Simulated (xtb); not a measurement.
CBrF3, SMILES FC(F)(F)Br. All values are semi-empirical tight-binding results from xtb (GFN2-xTB unless named), good for trends rather than for accurate numbers. The structure is a stationary point at GFN2-xTB.

Optimised geometry:

```xyz
5

F     -1.0725    -0.6192    -1.2713
C      0.0000     0.0000    -0.8184
F      0.0000     1.2385    -1.2713
F      1.0725    -0.6192    -1.2713
Br     0.0000     0.0000     1.1210
```

Computed properties:
```yaml
point_group_as_xtb_finds_it: C3v
orbital_gap: 5.18 eV
zero_point_energy: 8.1 kcal/mol
G − E(el) at 298.15 K (modified RRHO): -9.8 kcal/mol
static polarisability (D4 model): 40.4 bohr³
solvation energy, GFN2-xTB/ALPB(water): 2.1 kcal/mol
solvation energy, GFN2-xTB/ALPB(methanol): -0.3 kcal/mol
```

Computed atomic charges and the Wiberg bond orders between heavy atoms:
charges (e) F1 -0.16, C2 0.54, F3 -0.16, F4 -0.16, Br5 -0.05. Bond orders F1–C2 0.99, C2–F3 0.99, C2–F4 0.99, C2–Br5 0.90.
